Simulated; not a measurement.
All-electron atom: the hafnium ion Hf4+ in [Kr] 4d10 4f14 5s2 5p5 5f1 (not the ground configuration). Method: Dirac Kohn-Sham, AM05, spin-unpolarised, spherical densities, finite nucleus; open shells are shared between the two j in proportion to 2j + 1; Fermi nuclear charge, rms radius 5.347 fm; computed with a radial shooting solver on a logarithmic mesh with Libxc functionals.

X-ray form factor f0, the Fourier transform of the density (f0(0) = 68):

sin(theta)/lambda (1/angstrom),f0 (electrons)
0.05,67.309
0.1,65.507
0.15,63.066
0.2,60.261
0.25,57.216
0.3,54.048
0.4,47.828
0.5,42.267
0.6,37.506
0.8,29.977
1,24.488
1.25,19.875
1.5,17.007
2,13.466

Run time: the calculation behind this needed 0.24 s (wall time) on one thread (processor not recorded).
